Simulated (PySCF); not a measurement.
One of the candidates below gave these computed data.

All candidates are C8H9N3.

* NMR, other nuclei: isotropic shieldings of nuclei other than C and H, by class: -150 (1 N), -102 (1 N), 30 (1 N) ppm [GIAO PBE0/pcSseg-1]
* 13C NMR: chemical shifts (computed TMS as zero) by class: 151.3 (1 C), 140.4 (1 C), 138.4 (1 C), 131.0 (1 C), 127.7 (1 C), 109.7 (1 C), 34.7 (1 C), 20.2 (1 C) ppm [GIAO PBE0/pcSseg-1]
* Dipole: 3.63 D [PBE0/pcSseg-1]
* Rotational structure: rotational constants A, B, C: 2.072, 1.060, 0.708 GHz [GFN2-xTB]
* 1H NMR: chemical shifts (computed TMS as zero) by class: 7.67 (1 H), 7.58 (1 H), 7.48 (1 H), 4.43 (3 H), 3.05 (3 H) ppm [GIAO PBE0/pcSseg-1]

Electronic properties: PySCF, gas phase, density fitting. Levels stand in brackets. Geometry: GFN2-xTB; no solvent, vibrations or thermal averaging. GFN2-xTB frequencies show an imaginary mode (37i cm⁻¹), so this geometry is no minimum at that level. Each NMR value is the plain mean over a class of atoms that symmetry, rotation or inversion makes alike.

Question: Which candidate is it?
A. `Cc1ccc2nn(C)nc2c1`
B. `Cc1cccc2c1nnn2C`
C. `CCc1nnc(C)cc1C#N`

Answer: B. It is `Cc1cccc2c1nnn2C`. Numbering: `[CH3:1][c:2]1[cH:3][cH:4][cH:5][c:6]2[c:7]1[n:8][n:9][n:10]2[CH3:11]`. Its formula, C8H9N3, gives 6 degrees of unsaturation: 2 rings and 4 π bonds in the structure found (Kekulé form). 8 carbons fall into 8 classes; from least to most shielded: ring-fusion aromatic carbon [C7] (151.3 ppm), ring-fusion aromatic carbon [C6] (140.4 ppm), substituted aromatic carbon [C2] (138.4 ppm), aromatic CH carbon [C4] (131.0 ppm), aromatic CH carbon [C3] (127.7 ppm), aromatic CH carbon [C5] (109.7 ppm), N-methyl carbon [C11] (34.7 ppm), benzylic-type carbon [C1] (20.2 ppm). Hydrogen classes from least to most shielded: 1 H on an aromatic CH carbon, C4 (7.67 ppm), 1 H on an aromatic CH carbon, C5 (7.58 ppm), 1 H on an aromatic CH carbon, C3 (7.48 ppm), 3 H on an N-methyl carbon, C11 (4.43 ppm, a mean of values up to 1.0 ppm apart in this geometry), 3 H on a benzylic-type carbon, C1 (3.05 ppm, a mean of values up to 1.1 ppm apart in this geometry). The other shieldings belong to: -150 ppm, pyridine-type nitrogen [N9]; -102 ppm, pyridine-type nitrogen [N8]; 30 ppm, pyrrole-type nitrogen [N10]. By its constants the optimised geometry is an asymmetric top.

The others, at the same levels:
- `Cc1ccc2nn(C)nc2c1` fails: its computed 13C shifts are 150.3 (1 C), 148.7 (1 C), 140.6 (1 C), 132.7 (1 C), 123.7 (1 C), 122.5 (1 C), 43.2 (1 C), 25.1 (1 C) ppm, 1H shifts are 8.16 (1 H), 7.99 (1 H), 7.59 (1 H), 4.54 (3 H), 2.68 (3 H) ppm and rotational constant A is 3.444 GHz (against 2.072 GHz).
- `CCc1nnc(C)cc1C#N` fails: its computed 13C shifts are 167.9 (1 C), 161.7 (1 C), 133.4 (1 C), 122.2 (1 C), 113.9 (1 C), 34.2 (1 C), 24.8 (1 C), 18.1 (1 C) ppm, 1H shifts are 7.47 (1 H), 3.46 (2 H), 3.03 (3 H), 1.43 (3 H) ppm and rotational constant A is 1.817 GHz (against 2.072 GHz).

Each candidate is one conformer, not necessarily the lowest. Dipoles, sizes and rotational constants follow the conformer. The torsions of the flexible species, by atom-mapped SMILES:
- `[CH3:1][CH2:2][c:3]1[n:4][n:5][c:6]([CH3:7])[cH:8][c:9]1[C:10]#[N:11]`: C1–C2–C3–N4 98°

Cost: 3 timed runs behind this (PBE0/pcSseg-1 NMR shielding; inputs of 20 atoms) needed 46 s to 1.9 min of wall time each, on one thread of Arm Neoverse V2 or Intel Xeon Platinum 8488C (where recorded). Some hosts were shared, so the times are rough.
